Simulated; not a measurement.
Rn5+, configuration [Hg] 6p1. Method: non-relativistic Kohn-Sham, PBE, spin-polarised, spherical densities, point nucleus; open shells are filled with parallel spins first (spin-orbit coupling, left out, can overturn this in heavy ions); relativity is left out, which matters for an element this heavy; computed with a radial shooting solver on a logarithmic mesh with Libxc functionals.

Radial electron density D(r) = 4 pi r^2 rho(r):

r (bohr),D(r) (e/bohr),spin D(r)
0.0007822,3.078,-0.00000487
0.0009034,4.021,-0.00000630
0.001052,5.312,-0.00000819
0.001215,6.890,-0.0000104
0.001414,9.023,-0.0000132
0.001633,11.59,-0.0000163
0.001901,15.00,-0.0000198
0.002196,19.02,-0.0000229
0.002556,24.23,-0.0000251
0.002952,30.19,-0.0000245
0.003436,37.66,-0.0000178
0.003969,45.85,-7.98e-07
0.00462,55.60,0.0000375
0.005336,65.64,0.000107
0.006212,76.68,0.000238
0.007174,86.95,0.000451
0.008351,96.78,0.000820
0.009645,104.3,0.00138
0.01123,109.4,0.00228
0.01297,111.3,0.00354
0.0151,110.1,0.00542
0.01743,106.9,0.00782
0.0203,103.6,0.0110
0.02344,102.7,0.0144
0.02729,106.7,0.0179
0.03151,116.1,0.0204
0.03669,130.7,0.0209
0.04237,145.3,0.0184
0.04932,155.9,0.0123
0.05696,157.3,0.00463
0.06632,149.8,-0.00196
0.07659,139.1,-0.00217
0.08916,132.6,0.00721
0.103,135.8,0.0230
0.1199,145.7,0.0372
0.1384,150.6,0.0370
0.1612,141.0,0.0195
0.1861,119.7,0.000715
0.2167,98.64,0.00305
0.2502,93.10,0.0340
0.2913,101.3,0.0703
0.3364,107.4,0.0697
0.3917,97.97,0.0277
0.4523,75.02,-0.00174
0.5266,49.60,0.0367
0.6081,35.17,0.126
0.708,30.49,0.184
0.8176,29.26,0.133
0.9519,25.39,0.0169
1.099,18.97,-0.0163
1.28,12.09,0.134
1.478,7.436,0.405
1.721,4.564,0.657
1.987,2.944,0.720
2.313,1.718,0.577
2.672,0.8686,0.352
3.11,0.3301,0.156
3.592,0.09962,0.0535
4.181,0.01981,0.0121
4.829,0.002932,0.00199
5.622,0.0002484,0.000186

D(r) has 4 maxima, at r = 0.0132, 0.0543, 0.137, 0.336 bohr, and minima at 0.0227, 0.0913, 0.244 bohr, inside which lie 1.93, 11.46, 30.69 electrons.

Run time: the calculation behind this took 0.32 s (wall time) on one thread (processor not recorded).
